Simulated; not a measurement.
Cn, 112 electrons, occupied as [Rn] 5f14 6d10 7s2 (a chosen configuration; the ground configuration is not known).

Calculated with a radial shooting solver on a logarithmic mesh with Libxc functionals: Dirac Kohn-Sham, BP86, spin-unpolarised, spherical densities, point nucleus.

Energy parts (eV):
| part | energy |
|---|---|
| total | -1293318.51 |
| kinetic | 1895128.54 |
| electron-nucleus | -3629536.24 |
| Hartree | 460430.14 |
| exchange-correlation | -19340.96 |

Orbitals (lengths in bohr, moments of r in powers of bohr; <r^-3> diverges for s and p1/2):
orbital  occ.  eigenvalue (eV)      <r^2>  <r^-3>
1s1/2       2        -192980.2  0.0001385       -
2s1/2       2        -39217.10   0.001972       -
2p1/2       2        -37965.33   0.001280       -
2p3/2       4        -27053.94   0.002434   74090
3s1/2       2        -10488.83    0.01309       -
3p1/2       2        -9938.583    0.01150       -
3p3/2       4        -7299.498    0.01751   20140
3d3/2       4        -6535.449    0.01281    3648
3d5/2       6        -6088.051    0.01432    2427
4s1/2       2        -2988.098    0.05902       -
4p1/2       2        -2730.699    0.05757       -
4p3/2       4        -1979.409    0.08178    5904
4d3/2       4        -1608.183    0.07762    1046
4d5/2       6        -1487.829    0.08446   670.5
4f5/2       6        -1000.732    0.07236   182.4
4f7/2       8        -965.3547    0.07536   165.1
5s1/2       2        -770.1788     0.2287       -
5p1/2       2        -657.8084     0.2386       -
5p3/2       4        -443.1276     0.3356    1679
5d3/2       4        -287.8168     0.3792   268.6
5d5/2       6        -257.6875     0.4134   168.3
5f5/2       6         -75.0077     0.5757   33.68
5f7/2       8         -68.7009     0.6043   29.92
6s1/2       2        -136.3402     0.9554       -
6p1/2       2         -96.6684      1.103       -
6p3/2       4         -52.4909      1.704   319.4
6d3/2       4         -10.1975      3.249   30.01
6d5/2       6          -7.0329      3.947   16.79
7s1/2       2          -9.6467      6.761       -

The highest occupied level is 6d5/2 at -7.033 eV. The density falls to 0.001 e/bohr^3 at r = 4.30 bohr.

The run behind this took 0.25 s of wall time on one thread (processor not recorded).
